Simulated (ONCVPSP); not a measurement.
carbon (C): ONCV pseudisation with LDA (Perdew-Zunger), scalar-relativistic reference atom.

ONCVPSP 4.0.1 was run on this input:

```
# ATOM AND REFERENCE CONFIGURATION
# atsym  z   nc   nv     iexc    psfile
  C 6.00    1    2        3      upf
#
#   n    l    f
    1    0    2.00
    2    0    2.00
    2    1    2.00
#
# PSEUDOPOTENTIAL AND OPTIMIZATION
# lmax
    1
#
#   l,   rc,      ep,       ncon, nbas, qcut
    0    0.80    0.00    4    8   10.30
    1    1.70    0.00    3    6    7.30
#
# LOCAL POTENTIAL
# lloc, lpopt,  rc(5),   dvloc0
    4    5    0.60    1.00
#
# VANDERBILT-KLEINMAN-BYLANDER PROJECTORs
# l, nproj, debl
    0    2    2.90
    1    2    2.80
#
# MODEL CORE CHARGE
# icmod, fcfact, rcfact
    0    0.00    0.00
#
# LOG DERIVATIVE ANALYSIS
# epsh1, epsh2, depsh
   -2.00    5.00    0.02
#
# OUTPUT GRID
# rlmax, drl
    6.00    0.01
#
# TEST CONFIGURATIONS
# ncnf
    4
# nvcnf
#   n    l    f
    2
    2    0    2.00
    2    1    1.00
#
    2
    2    0    2.00
    2    1    0.00
#
    2
    2    0    1.00
    2    1    0.00
#
    2
    2    0    1.00
    2    1    3.00
#
```

Command:

```bash
oncvpsp.x < C.dat > C.out
```

The program printed (shortened: citation, most of the input echo, consistency checks and plot data are left out):

```
ONCVPSP  (Optimized Norm-Conservinng Vanderbilt PSeudopotential)
scalar-relativistic version 4.0.1

#   n    l    f        energy (Ha)
    1    0    2.00    -9.9522701E+00
    2    0    2.00    -5.0140375E-01
    2    1    2.00    -1.9918463E-01

Reference configufation results
  iterations    22
  all-electron total energy (Ha)   -3.74404821D+01

Begin loop to  construct optimized pseudo wave functions
and semi-local pseudopoentials for all angular momenta

   Wellstate for l =  0  n =  4
     eigenvalue =   2.3986
     asymptotic potential =   2.8986
     half-point radius =  3.1371

Calculating optimized projector #   1

 for l=   0

    Fraction of norm inside rc  0.098073
    Optimizing pswf for qcut=  10.32 a_B^-1,  ecut=  53.24 Ha
    Residual kinetic energy error=  3.33D+00 Ha
 ERROR pspot:  first pseudo wave function has node,          program will stop
 ERROR pspot: try changing psp parameters for this l
```

The run stopped because the optimised pseudo-wave of the first projector has a node, so the radial equation cannot be inverted for a potential.

The run took about 0.26 s on one core of a shared server CPU.
